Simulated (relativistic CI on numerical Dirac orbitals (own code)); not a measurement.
# Cm⁴⁸⁺: computed level list

Method of calculation: Dirac-Coulomb-Breit CI, orbitals from a KLI potential per configuration, model QED (radiative potential, 1s self-energy scaled to tabulated hydrogen-like ionisation energies), unscaled Slater integrals (own radial code, finite nucleus).

Configurations in the expansion (outside the closed core [Ar] 3d10): 4s²4p⁶4d¹⁰4f², 4s²4p⁶4d⁹4f³, 4s²4p⁵4d¹⁰4f³, 4s²4p⁶4d¹⁰4f5s, 4s²4p⁶4d¹⁰4f5p, 4s4p⁶4d¹⁰4f³, 4s²4p⁶4d¹⁰5s², 4s²4p⁶4d⁹4f²5s, 4s²4p⁶4d¹⁰4f5d, 4s²4p⁶4d¹⁰5s5p, 4s²4p⁶4d¹⁰4f5f, 4s²4p⁶4d⁹4f²5p, 4s²4p⁶4d¹⁰5p5d, 4s²4p⁶4d¹⁰4f5g, 4s²4p⁶4d¹⁰4f6s, 4s²4p⁵4d¹⁰4f²5s, 4s²4p⁶4d¹⁰4f6p, 4s²4p⁶4d¹⁰4f6d, 4s²4p⁶4d¹⁰4f6f, 4s4p⁶4d¹⁰4f5s², 4s²4p⁶4d¹⁰4f7s, 4s4p⁶4d¹⁰4f²5s, 4s²4p⁶4d¹⁰4f7p, 4s4p⁶4d¹⁰4f5p², 4s²4p⁶4d¹⁰5p², 4s²4p⁶4d⁹5s5p², 4s²4p⁶4d¹⁰5s5d, 4s²4p⁶4d⁹5s²5d, 4p⁶4d¹⁰4f⁴, 4p⁶4d⁹4f⁵, 4p⁵4d¹⁰4f⁵, 4p⁶4d⁹4f⁴5s, 4s²4p⁶4d¹⁰5d², 4s²4p⁶4d⁹5s5d², 4p⁶4d¹⁰4f²5s², 4p⁶4d⁹4f³5s², 4p⁵4d¹⁰4f³5s², 4p⁶4d¹⁰4f5s²5p. Double excitations out of closed p, d and f shells are left out; levels of such configurations are missing from the list, as are those of other unlisted configurations, and high levels can miss mixing partners. These lack a partner that the ground configuration has and come out too high: 4s²4p⁶4d⁹4f²5p, 4s²4p⁵4d¹⁰4f²5s.

The lowest level is 4s²4p⁶4d¹⁰4f² ³H4, with 80 % of that term; Hund's rules for 4s²4p⁶4d¹⁰4f² give ³H with J = 4, in agreement.

```tsv
No.	Configuration	Term	J	E (cm⁻¹)	%	Next component (%)	Lifetime (s)
1	4s²4p⁶4d¹⁰4f²	³H	4	0	80	18 ¹G	
2	4s²4p⁶4d¹⁰4f²	³F	2	39716	70	26 ¹D	5.70e+01
3	4s²4p⁶4d¹⁰4f²	³P	0	146610	76	24 ¹S	1.11e-01
4	4s²4p⁶4d¹⁰4f²	³H	5	148973	100		1.44e-05
5	4s²4p⁶4d¹⁰4f²	¹G	4	169629	44	39 ³F	4.21e-05
6	4s²4p⁶4d¹⁰4f²	³F	3	172440	100		2.25e-05
7	4s²4p⁶4d¹⁰4f²	¹I	6	218215	57	43 ³H	3.12e-04
8	4s²4p⁶4d¹⁰4f²	³P	2	226037	49	28 ¹D	2.34e-05
9	4s²4p⁶4d¹⁰4f²	³P	1	255648	100		3.89e-05
10	4s²4p⁶4d¹⁰4f²	³F	4	328711	59	38 ¹G	1.11e-05
11	4s²4p⁶4d¹⁰4f²	³H	6	328856	57	43 ¹I	1.19e-05
12	4s²4p⁶4d¹⁰4f²	³P	2	389841	47	46 ¹D	1.03e-05
13	4s²4p⁶4d¹⁰4f²	¹S	0	504850	76	24 ³P	4.96e-06
14	4s²4p⁶4d⁹4f³	⁵H°	4	2495652	27	21 ³G°	5.05e-10
15	4s²4p⁶4d⁹4f³	⁵H°	3	2500296	40	25 ⁵G°	1.40e-09
16	4s²4p⁶4d⁹4f³	⁵G°	2	2509236	73	24 ³F°	8.71e-10
17	4s²4p⁶4d⁹4f³	⁵I°	5	2519838	23	22 ³H°	6.84e-10
18	4s²4p⁶4d⁹4f³	³L°	7	2541237	36	21 ⁵L°	1.47e-08
19	4s²4p⁶4d⁹4f³	³K°	6	2541450	23	22 ⁵K°	1.23e-08
20	4s²4p⁶4d⁹4f³	³D°	2	2542617	28	18 ⁵F°	5.17e-10
21	4s²4p⁶4d⁹4f³	⁵D°	1	2557265	26	24 ³P°	3.71e-10
22	4s²4p⁶4d⁹4f³	³G°	4	2576746	25	19 ³F°	2.20e-09
23	4s²4p⁶4d⁹4f³	³F°	3	2591572	24	22 ³D°	1.10e-09
24	4s²4p⁶4d⁹4f³	⁵D°	0	2603385	63	34 ³P°	1.06e-09
25	4s²4p⁶4d⁹4f³	⁵H°	5	2629498	41	19 ⁵G°	1.36e-09
26	4s²4p⁶4d⁹4f³	⁵G°	3	2643761	31	19 ³F°	2.85e-10
27	4s²4p⁶4d⁹4f³	⁵G°	4	2647499	20	16 ³F°	3.24e-10
28	4s²4p⁶4d⁹4f³	⁵I°	6	2652270	36	29 ⁵H°	3.29e-10
29	4s²4p⁶4d⁹4f³	³H°	5	2653529	23	16 ³G°	1.02e-09
30	4s²4p⁶4d⁹4f³	⁵D°	3	2653914	34	22 ⁵F°	2.92e-10
```

Energies count from the lowest computed level; ° marks odd parity; lifetimes are radiative, by E1, M1, E2, M2, E3 decay to levels of this space only.

The mean weight of the leading LS term, summed over parents, in these 30 levels is 50 %, and that of the leading jj configuration (from the same eigenvectors) 93 %, so jj coupling describes them better and the LS labels are nominal.

At this charge energies of transitions that change n are usually good to better than 1 %, and those within a shell (Δn = 0) to a few per cent.

LS names give the leading component of a level, which can be under half, so a name can repeat, a term be missing and a line seem to break the LS rules.

Timing: the run behind this took 7.6 s on one thread of Intel Xeon 6975P-C (Granite Rapids). The host was shared with other jobs.
